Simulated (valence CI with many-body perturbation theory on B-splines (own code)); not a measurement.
# Forbidden lines of Mt XXXVII

Method: valence CI with perturbative core correlation (CI+MBPT): five valence electrons over a frozen Dirac-Fock core [Xe] 4f14, a basis of 7 s, 7 p, 8 d, 6 f, 4 g, 1 h functions for each j, with the one-electron correlation potential Σ1, the two-electron term Σ2, the three-electron term Σ3, Breit, model QED; selected CI, second order for the rest (own B-spline code, finite nucleus).

No measured spectrum was set against this ion. As an estimate, large intervals hold to a few tenths of a per cent, small ones and those within an open d or f shell to about a per cent. The list stops below the first excitations out of the core. Only levels of the ground parity were solved; by the run's estimate the other parity begins above the list, which can be wrong where configurations are misplaced.

Lines 1 to 50 of 120 in falling wavelength, among levels below 122.53 eV, chosen from the decays that carry over 1 % of a level's rate. Wavelengths and rates use the calculated energies. Electric multipoles are in the length gauge, E1 and E2 with the static RPA response of the core. Weak lines are less certain than strong ones. Lines between different terms over intervals too small for the method are left out, as are lines whose strength nearly cancels. The highest levels of a list are the least certain. Branching is blank where the lifetime is uncertain.

Levels are named by their leading jj configuration (3d3/2^4 stands for four electrons in 3d with j = 3/2), which in mixed levels can hold well under half, so a name can repeat and another be missing. Letters in brackets count levels of one name in rising energy.

```csv
λ vac (Å),Upper,Lower,Type,A (s⁻¹),Branch %
13800,(5d3/2^3 5d5/2^2) J=11/2,(5d3/2^3 5d5/2^2) J=7/2 [a],E2,4.80e-07,
9114,(5d3/2^3 5d5/2^2) J=9/2,(5d3/2^3 5d5/2^2) J=11/2,M1,9.33e+00,1.6
5488,(5d3/2^3 5d5/2^2) J=9/2,(5d3/2^3 5d5/2^2) J=7/2 [a],M1,5.04e+01,8.7
3076,(5d3/2^3 5d5/2^2) J=1/2,(5d3/2^3 5d5/2^2) J=3/2 [a],M1,6.11e+02,29.4
2719,(5d3/2^3 5d5/2^2) J=7/2 [b],(5d3/2^3 5d5/2^2) J=7/2 [a],M1,8.19e+01,1.3
1813,(5d3/2^3 5d5/2^2) J=5/2 [b],(5d3/2^3 5d5/2^2) J=5/2 [a],M1,9.72e+02,12.2
1300,(5d3/2^3 5d5/2^2) J=3/2 [b],(5d3/2^3 5d5/2^2) J=3/2 [a],M1,7.04e+02,2.4
914.8,(5d3/2^3 5d5/2^2) J=3/2 [b],(5d3/2^3 5d5/2^2) J=5/2 [a],M1,5.12e+02,1.8
532.5,(5d3/2^2 5d5/2^3) J=1/2 [a],(5d3/2^3 5d5/2^2) J=3/2 [b],M1,3.62e+04,6.7
515.3,(5d3/2^2 5d5/2^3) J=3/2 [a],(5d3/2^3 5d5/2^2) J=3/2 [b],M1,1.83e+04,2.6
510.9,(5d3/2^2 5d5/2^3) J=5/2 [b],(5d3/2^3 5d5/2^2) J=3/2 [b],M1,1.89e+04,4.7
475.8,(5d3/2 5d5/2^4) J=11/2,(5d3/2^2 5d5/2^3) J=9/2 [c],M1,7.12e+03,1.2
456.8,(5d3/2^2 5d5/2^3) J=5/2 [c],(5d3/2^3 5d5/2^2) J=3/2 [b],M1,1.02e+05,21.0
446.8,(5d3/2^2 5d5/2^3) J=9/2 [a],(5d3/2^3 5d5/2^2) J=7/2 [b],M1,4.01e+04,13.8
442.3,(5d3/2^2 5d5/2^3) J=7/2 [a],(5d3/2^3 5d5/2^2) J=5/2 [b],M1,6.93e+04,16.0
442.1,(5d3/2^2 5d5/2^3) J=5/2 [a],(5d3/2^3 5d5/2^2) J=3/2 [a],M1,2.03e+04,2.7
434.6,(5d3/2^2 5d5/2^3) J=5/2 [a],(5d3/2^3 5d5/2^2) J=7/2 [a],M1,4.53e+04,6.1
432.1,(5d3/2 5d5/2^4) J=3/2 [a],(5d3/2^2 5d5/2^3) J=1/2 [b],M1,2.00e+04,2.1
430.6,(5d3/2^2 5d5/2^3) J=1/2 [a],(5d3/2^3 5d5/2^2) J=1/2,M1,1.38e+05,25.5
429.0,(5d3/2^3 5d5/2^2) J=5/2 [a],(5d3/2^4 5d5/2) J=5/2,M1,3.85e+05,100.0
426.9,(5d3/2^2 5d5/2^3) J=1/2 [b],(5d3/2^3 5d5/2^2) J=3/2 [b],M1,1.39e+04,4.1
426.3,(5d3/2^2 5d5/2^3) J=7/2 [a],(5d3/2^3 5d5/2^2) J=9/2,M1,9.59e+04,22.2
419.3,(5d3/2^2 5d5/2^3) J=3/2 [a],(5d3/2^3 5d5/2^2) J=1/2,M1,3.65e+04,5.2
417.9,(5d3/2^2 5d5/2^3) J=11/2,(5d3/2^3 5d5/2^2) J=9/2,M1,4.24e+04,14.6
417.0,(5d3/2^2 5d5/2^3) J=5/2 [b],(5d3/2^3 5d5/2^2) J=7/2 [b],M1,4.41e+04,10.9
414.7,(5d3/2 5d5/2^4) J=7/2 [b],(5d3/2^2 5d5/2^3) J=9/2 [c],M1,9.85e+04,18.1
413.9,(5d3/2 5d5/2^4) J=7/2 [a],(5d3/2^2 5d5/2^3) J=5/2 [c],M1,7.37e+04,9.7
412.6,(5d3/2^2 5d5/2^3) J=9/2 [a],(5d3/2^3 5d5/2^2) J=9/2,M1,3.81e+03,1.3
412.0,(5d3/2 5d5/2^4) J=5/2 [a],(5d3/2^2 5d5/2^3) J=3/2 [a],M1,8.44e+04,7.7
410.2,(5d3/2 5d5/2^4) J=9/2,(5d3/2^2 5d5/2^3) J=7/2 [c],M1,5.63e+04,10.4
405.2,(5d3/2 5d5/2^4) J=3/2 [a],(5d3/2^2 5d5/2^3) J=5/2 [c],M1,7.74e+04,8.3
402.9,(5d3/2^2 5d5/2^3) J=3/2 [a],(5d3/2^3 5d5/2^2) J=5/2 [b],M1,1.22e+05,17.3
402.3,(5d3/2 5d5/2^4) J=7/2 [a],(5d3/2^2 5d5/2^3) J=9/2 [b],M1,6.45e+04,8.5
400.2,(5d3/2^2 5d5/2^3) J=5/2 [b],(5d3/2^3 5d5/2^2) J=5/2 [b],M1,1.42e+05,35.3
399.6,(5d3/2^2 5d5/2^3) J=11/2,(5d3/2^3 5d5/2^2) J=11/2,M1,2.47e+05,85.3
395.6,(5d3/2^2 5d5/2^3) J=7/2 [a],(5d3/2^3 5d5/2^2) J=7/2 [a],M1,1.56e+05,36.1
394.7,(5d3/2^2 5d5/2^3) J=9/2 [a],(5d3/2^3 5d5/2^2) J=11/2,M1,9.53e+04,32.9
393.6,(5d3/2 5d5/2^4) J=5/2 [b],(5d3/2^2 5d5/2^3) J=7/2 [c],M1,3.97e+04,6.7
390.5,(5d3/2 5d5/2^4) J=11/2,(5d3/2^2 5d5/2^3) J=9/2 [b],M1,5.65e+04,9.7
390.5,(5d3/2^2 5d5/2^3) J=9/2 [b],(5d3/2^3 5d5/2^2) J=7/2 [b],M1,4.15e+04,9.2
386.7,(5d3/2^2 5d5/2^3) J=5/2 [a],(5d3/2^3 5d5/2^2) J=5/2 [a],M1,6.76e+05,90.8
384.2,(5d3/2^2 5d5/2^3) J=7/2 [b],(5d3/2^3 5d5/2^2) J=7/2 [b],M1,4.84e+04,33.8
383.8,(5d3/2^2 5d5/2^3) J=9/2 [a],(5d3/2^3 5d5/2^2) J=7/2 [a],M1,1.49e+05,51.5
382.3,(5d3/2^3 5d5/2^2) J=7/2 [a],(5d3/2^4 5d5/2) J=5/2,M1,1.78e+05,99.5
380.3,(5d3/2^2 5d5/2^3) J=5/2 [c],(5d3/2^3 5d5/2^2) J=7/2 [b],M1,1.41e+05,28.9
379.1,(5d3/2^2 5d5/2^3) J=3/2 [b],(5d3/2^3 5d5/2^2) J=1/2,M1,2.43e+04,12.7
377.7,(5d3/2^2 5d5/2^3) J=1/2 [a],(5d3/2^3 5d5/2^2) J=3/2 [a],M1,3.66e+05,67.7
377.7,(5d3/2 5d5/2^4) J=7/2 [a],(5d3/2^2 5d5/2^3) J=5/2 [b],M1,1.20e+05,15.9
377.6,(5d3/2 5d5/2^4) J=5/2 [a],(5d3/2^2 5d5/2^3) J=7/2 [a],M1,1.77e+05,16.1
377.2,(5d3/2 5d5/2^4) J=9/2,(5d3/2^2 5d5/2^3) J=7/2 [b],M1,7.07e+04,13.1
```

Run time: the run behind this took 4.6 min on one thread of Arm Neoverse V2. The host was shared, so the time is rough.
